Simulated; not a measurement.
Reactions of CH$_{8}$ClNSi$_{2}$, SMILES `N[SiH]([SiH3])CCl`.

Program: an electronic-structure code. Geometries: PBE0-D4/def2-TZVP. ΔE: electronic, gas phase. CBS: MP2 limit from def2 TZ/QZ plus the TZ coupled-cluster correction, frozen cores. This one scheme is used for every species. Double bonds are as drawn, so ΔE can hold a change between cis and trans. Functionals use def2-TZVPP. For Br, Mg outer-core shells are correlated without core-valence functions, which leaves a few kJ/mol of doubt a bond. Scalar relativity is left out up to krypton. Each species was taken in one conformer, which may not be the lowest.

| reaction | ωB97X-V (eV) | ωB97M-V (eV) |
| --- | --- | --- |
| `N[SiH]([SiH3])CCl` + `CO[SiH](N)O` → `CO[SiH](N)[SiH3]` + `N[SiH](O)CCl` | 0.03 | 0.03 |
| `N[SiH]([SiH3])CCl` + `N/C(O)=N\C=O` → `N[SiH](C=O)CCl` + `N/C(O)=N\[SiH3]` | 0.11 | 0.02 |
| `N[SiH]([SiH3])CCl` + `B[SiH](O)[SiH3]` → `B[SiH]([SiH3])O[SiH3]` + `N[SiH2]CCl` | -1.10 | -1.14 |
| `N[SiH]([SiH3])CCl` + `BO` → `BO[SiH](N)[SiH3]` + `CCl` | -1.08 | -1.07 |
| `N[SiH]([SiH3])CCl` + `[SiH3]Br` → `N[SiH2][SiH3]` + `ClC[SiH2]Br` | 0.06 | 0.06 |
| `N[SiH]([SiH3])CCl` + `[OH][MgH]` → `[MgH][O][SiH3]` + `N[SiH2]CCl` | -1.27 | -1.32 |
| `N[SiH]([SiH3])CCl` + `CSC(C)F` → `CS[SiH](N)[SiH3]` + `CC(F)CCl` | -0.85 | -0.84 |
| `N[SiH]([SiH3])CCl` + `N[SiH](Cl)Cl` → `N[SiH]([SiH3])Cl` + `N[SiH](Cl)CCl` | -0.16 | -0.15 |
| `N[SiH]([SiH3])CCl` + `C=CC(O)=S` → `N[SiH](O)CCl` + `C=CC([SiH3])=S` | -1.00 | -1.11 |
| `N[SiH]([SiH3])CCl` + `CCO` → `N[SiH2]CCl` + `CCO[SiH3]` | -0.94 | -0.99 |

(1) Give the CCSD(T)/CBS values in the same order. (An estimate is asked.)

Largest T1 diagnostic: 0.018, for `C=CC(O)=S`.

Answers

(1) Computed: 0.05, 0.00, -1.13, -1.08, 0.06, -1.31, -0.87, -0.15, -1.21, -0.96 eV.

Wall-clock times of runs on species here (4 to 14 atoms): PBE0-D4/def2-TZVPP single point (28 runs), 0.4 to 7.5 s each on 2 to 4 threads, plus one NVIDIA H100 GPU for 3 of the runs; CCSD(T)/def2-TZVPP single point (28 runs), 0.95 s to 11 min each on 2 to 4 threads, plus one NVIDIA H100 GPU for 5 of the runs. They ran on various AMD EPYC, Arm Neoverse and Intel Xeon processors (where recorded). Some hosts and some GPUs were shared, so the times are rough. The program was a development build.
